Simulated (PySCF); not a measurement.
Sn(H)(NMe2) (C₂H₇NSn), SMILES C[N](C)[SnH] (connectivity only; charge and spin as stated), neutral, multiplicity 1.

Geometry optimised at B3LYP-D3(BJ)/def2-SVP. The structure was generated by enumeration; whether it is a known compound was not checked. The def2 effective core potentials stand for the cores of Sn; spin–orbit coupling is left out.

Two levels are set side by side: TDDFT-PBE/def2-SVPD (PySCF) and TDDFT-PBE0/def2-SVPD (PySCF). Vertical, same geometry. The lowest singlet is HOMO−1→LUMO 99 % with PBE and HOMO−1→LUMO 99 % with the other functional; states are paired by order. Differences are taken from unrounded values.

```csv
quantity,TDDFT-PBE0,TDDFT-PBE,TDDFT-PBE minus TDDFT-PBE0
lowest singlet excitation (eV),3.27,3.16,-0.11
lowest triplet excitation (TDA) (eV),2.35,2.19,-0.16
first bright state (f over 0.05) (eV),3.82,3.60,-0.22
its oscillator strength,0.13,0.13,0.01
```

Functionals without exact exchange tend to place singlet excitations lower, as here. Differences between two approximate levels are no errors against the true value.

Rough cost on one machine, each run with all the roots and properties that it gave: TDDFT-PBE0 against TDDFT-PBE about 3 times.
